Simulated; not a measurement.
The numbers below are computed, except where a source is named.
All-electron atom: Po4+ in [Kr] 4d10 4f14 5s2 5p4 5d10 6s2 7s2 (not the ground configuration). Code: a radial shooting solver on a logarithmic mesh with Libxc functionals. Model: scalar-relativistic Kohn-Sham, SCAN, spin-unpolarised, spherical densities, finite nucleus; meta-GGA in the generalised Kohn-Sham scheme; Fermi nuclear charge, rms radius 5.5628 fm.

Radial electron density D(r) = 4 pi r^2 rho(r):

r (bohr)  D(r) (e/bohr)
0.002061          36.51
0.002816          52.57
0.003848          72.21
0.005256          93.11
0.007181          110.5
0.009732          118.2
0.0133            113.9
0.01816           105.2
0.02481           110.3
0.0339            137.6
0.04631           160.3
0.06277           145.8
0.08575           125.8
0.1171            145.7
0.16              138.1
0.2186            90.74
0.2987            97.99
0.4048            91.54
0.553             45.38
0.7555            27.38
1.032             19.51
1.41              9.195
1.911             2.829
2.611            0.8729
3.567            0.9240
4.873            0.2812
6.657           0.01396

D(r) has 5 maxima, at r = 0.0101, 0.0482, 0.133, 0.339, 3.27 bohr, and minima at 0.0198, 0.0857, 0.241, 2.67 bohr, inside which lie 1.86, 11.01, 30.02, 78.20 electrons.

The calculation behind this took 0.19 s (wall time) on one thread (processor not recorded).
